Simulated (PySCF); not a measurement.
Species: C2H5BS2Si.
Numbering: `[CH2:1]=[C:2]1[SiH2:3][S:4][BH:5][S:6]1` (hydrogens: H7, H8 on C1; H9, H10 on Si3; H11 on B5)

Computed, not measured: PBE0-D3(BJ)/def2-SVP geometry optimisation, gas phase in PySCF 2.14.0.

**Question.** What internal coordinates does the optimisation give?

**Answer.** 
```json
{"bond": "C1=C2", "length (bohr)": "2.533", "order": "double"}
{"bond": "C2–Si3", "length (bohr)": "3.561", "order": "single"}
{"bond": "Si3–S4", "length (bohr)": "4.081", "order": "single"}
{"bond": "S4–B5", "length (bohr)": "3.400", "order": "single"}
{"bond": "B5–S6", "length (bohr)": "3.380", "order": "single"}
{"bond": "C2–S6", "length (bohr)": "3.355", "order": "single"}
{"bond": "C1–H7", "length (bohr)": "2.069", "order": "single"}
{"bond": "C1–H8", "length (bohr)": "2.069", "order": "single"}
{"bond": "Si3–H9, Si3–H10", "length (bohr)": "2.819", "order": "single"}
{"bond": "B5–H11", "length (bohr)": "2.273", "order": "single"}
```

Bonds in one row agree within 0.02 bohr and their mean is given. Orders are formal, as drawn. A selection of angles:
```json
{"angle": "C2–C1–H7", "degrees": "122.2"}
{"angle": "C2–C1–H8", "degrees": "121.0"}
{"angle": "H7–C1–H8", "degrees": "116.8"}
{"angle": "C1–C2–Si3", "degrees": "124.1"}
{"angle": "C1–C2–S6", "degrees": "120.8"}
{"angle": "Si3–C2–S6", "degrees": "115.1"}
{"angle": "C2–Si3–S4", "degrees": "103.0"}
{"angle": "C2–Si3–H9", "degrees": "111.9"}
{"angle": "S4–Si3–H9", "degrees": "110.1"}
{"angle": "S4–Si3–H10", "degrees": "110.9"}
{"angle": "H9–Si3–H10", "degrees": "108.8"}
{"angle": "Si3–S4–B5", "degrees": "95.7"}
{"angle": "S4–B5–S6", "degrees": "124.0"}
{"angle": "S4–B5–H11", "degrees": "119.0"}
{"angle": "S6–B5–H11", "degrees": "117.0"}
{"angle": "C2–S6–B5", "degrees": "101.9"}
```

Dihedral angles: C1–C2–Si3–S4 -174° (antiperiplanar); C2–Si3–S4–B5 -5° (synperiplanar); Si3–S4–B5–S6 2° (synperiplanar); S4–B5–S6–C2 1° (synperiplanar); C1–C2–S6–B5 176° (antiperiplanar). The mirror-image conformer, all signs reversed, is as good.

B5 (three-coordinate boron) is planar (angles 124.0°, 119.0° and 117.0°, sum 360.0°, 0.00 Å off the plane of its three neighbours). Si3 (SiH2 silicon) is distorted tetrahedral (angles from 103.0° to 112.0°). S6 (sulfur bonded to B and C) is bent (angle 101.9°). S4 (sulfur bonded to B and Si) is bent (angle 95.7°). The 5-membered ring C2–Si3–S4–B5–S6 has internal angles of 95.7° to 124.0° (sum 540°, against 540° for a flat polygon); it is slightly puckered (a soft mode that the optimisation may not have finished), 0.03 Å rms from its mean plane, widest ring torsion 6°.

Point group: near Cs, missed by 0.22 Å at most; the miss may be what the optimiser left on a soft mode. No PBE0-D3(BJ)/def2-SVP frequencies stand behind this structure, so it isn't proved a minimum.

Cost: the PBE0-D3(BJ)/def2-SVP geometry optimisation behind this (11 atoms in its input) needed 39 s on one thread of Arm Neoverse V1, with a peak memory of 0.52 GiB. The host was shared with other jobs, which can slow a run.
